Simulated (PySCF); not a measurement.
Work out the structure from these simulated measurements.

Formula: C2H11BP2Si.

| Item | Value |
| --- | --- |
| NMR, other nuclei | isotropic shieldings of nuclei other than C and H, by class: 12 (1 B), 416 (1 Si), 502 (1 P), 582 (1 P) ppm [GIAO KT2/pcSseg-1] |
| Dipole | 0.91 D [KT2/pcSseg-1] |
| 13C NMR | chemical shifts (computed TMS as zero) by class: 18.8 (2 C) ppm [GIAO KT2/pcSseg-1] |
| Rotational structure | rotational constants A, B, C: 2.025, 1.190, 0.983 GHz [PBE0-D3(BJ)/def2-SVP] |
| 1H NMR | chemical shifts (computed TMS as zero) by class: 4.80 (2 H), 2.44 (1 H), 1.75 (2 H), 1.20 (6 H) ppm [GIAO KT2/pcSseg-1] |

Electronic properties: PySCF, gas phase, density fitting. Levels stand in brackets. The structure is a single PBE0-D3(BJ)/def2-SVP conformer in the gas phase; no vibrational or solvent corrections. Each NMR value is the plain mean over a class of atoms that symmetry, rotation or inversion makes alike.

Problem. Give a SMILES that accounts for the data.

Solution. Numbering: `[CH3:1][B:2]([CH3:3])[PH:4][SiH2:5][PH2:6]`. 2 carbons fall into 1 class: sp3 carbon bound to boron [C1/C3] (18.8 ppm, 2 C, up to 6.1 ppm apart in this geometry). Hydrogen classes from least to most shielded: 2 H on an SiH2 silicon, Si5 (4.80 ppm), 1 H on a three-coordinate phosphorus, P4 (2.44 ppm), 2 H on a three-coordinate phosphorus, P6 (1.75 ppm, a mean of values up to 0.7 ppm apart in this geometry), 6 H on 2 like atoms (sp3 carbon bound to boron), C1/C3 (1.20 ppm, a mean of values up to 0.7 ppm apart in this geometry). The other shieldings belong to: 12 ppm, three-coordinate boron [B2]; 416 ppm, SiH2 silicon [Si5]; 502 ppm, three-coordinate phosphorus [P4]; 582 ppm, three-coordinate phosphorus [P6]. The optimised geometry has point group C1 and is an asymmetric top. Structure: `CB(C)P[SiH2]P`. The assignments are read from this structure; whether some other isomer fits the data as well wasn't checked.

Shape of the structure used: `[CH3:1][B:2]([CH3:3])[PH:4][SiH2:5][PH2:6]`: C1–B2–P4–Si5 -121°, B2–P4–Si5–P6 43°, H–P6–Si5–P4 70°, H–P6–Si5–P4 165°.

Wall time of the runs with 17 atoms in the input: KT2/pcSseg-1 NMR shielding, 27 s; PBE0-D3(BJ)/def2-SVP geometry optimisation, 85 s. They ran on one thread (processor not recorded). This isn't a like-for-like benchmark.
